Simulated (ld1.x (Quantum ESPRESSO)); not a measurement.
**plutonium (Pu), TM: configuration errors across variants**

ld1.x (Quantum ESPRESSO) 7.5 input, shortened:

```
&input
   title='Pu', zed=94., rel=1, dft='PBE', iswitch=3,
   config='[Rn] 5f5 6d0 7s0 7p0'
 /
 &inputp
   pseudotype=2, tm=.true., lloc=1,
   nlcc=.false.
 /
4
6S  1  0   2.00   0.00  2.30  2.30  0.0
6D  3  2   0.00   0.00  3.25  3.25  0.0
5F  4  3   5.00   0.00  1.05  1.05  0.0
6P  2  1   6.00   0.00  1.90  1.90  0.0
 &test
   configts(1)='5f5 6s2 6p6 6d0 7s0 7p0'
 /
```

All-electron excitation energies from the reference (eV): (1) 5f6 6s2 6p6 6d0 7s2 7p0 -39.710; (2) 5f6 6s2 6p6 6d0 7s1 7p0 -33.383; (3) 5f6 6s2 6p6 6d0 7s0 7p0 -21.663; (4) 5f5 6s2 6p6 6d0 7s2 7p0 -32.549; (5) 5f6 6s2 6p6 6d0.5 7s1.5 7p0 -38.436; (6) 5f5 6s2 6p6 6d1 7s2 7p0 -37.884.

Tests that are not counted but printed errors over 1 eV. “base”: 5f6 6s2 6p6 6d0 7s0 7p1 (solver errors, printed error -2.0 eV). “wave 5f (bound): rc 1.05 bohr becomes 5f (bound): rc 0.86 bohr”: 5f6 6s2 6p6 6d0 7s0 7p1 (solver errors, printed error -2.0 eV). “wave 5f (bound): rc 1.05 bohr becomes 5f (bound): rc 0.96 bohr”: 5f6 6s2 6p6 6d0 7s0 7p1 (solver errors, printed error -2.0 eV). “wave 5f (bound): rc 1.05 bohr becomes 5f (bound): rc 1.30 bohr”: 5f6 6s2 6p6 6d0 7s0 7p1 (solver errors, printed error -2.0 eV). “wave 5f (bound): rc 1.05 bohr becomes 5f (bound): rc 1.42 bohr”: 5f6 6s2 6p6 6d0 7s0 7p1 (solver errors, printed error -2.0 eV).

1 further variants failed, have other tests or too few solved ones, and are left out.

Errors AE − PS in meV (a dash: test not solved or not reliable):

```csv
change,(1),(2),(3),(4),(5),(6),bound ghosts
base,+623,+394,-62,+1303,+456,+963,none
wave 5f (bound): rc 1.05 bohr becomes 5f (bound): rc 0.86 bohr,+616,+387,-70,+1301,+449,+962,none
wave 5f (bound): rc 1.05 bohr becomes 5f (bound): rc 0.96 bohr,+621,+391,-66,+1302,+453,+963,none
wave 5f (bound): rc 1.05 bohr becomes 5f (bound): rc 1.30 bohr,+627,+398,-58,+1304,+459,+964,none
wave 5f (bound): rc 1.05 bohr becomes 5f (bound): rc 1.42 bohr,+629,+400,-55,+1304,+461,+964,none
wave 5f (bound): rc 1.05 bohr becomes 5f (bound): rc 1.58 bohr,+633,+405,-50,+1305,+464,+965,none
```

(1) Give the same row for: wave 5f (bound): rc 1.05 bohr becomes 5f (bound): rc 1.10 bohr.

Answers

(1) +624, +395, –, +1303, +457, +963; bound ghosts: none. Not counted: 5f6 6s2 6p6 6d0 7s0 7p1 (solver errors, printed error -2.0 eV).

Run times: 7 timed runs behind this took 2.2 to 2.3 s of wall time each (median 2.2 s), on one thread (processor not recorded).
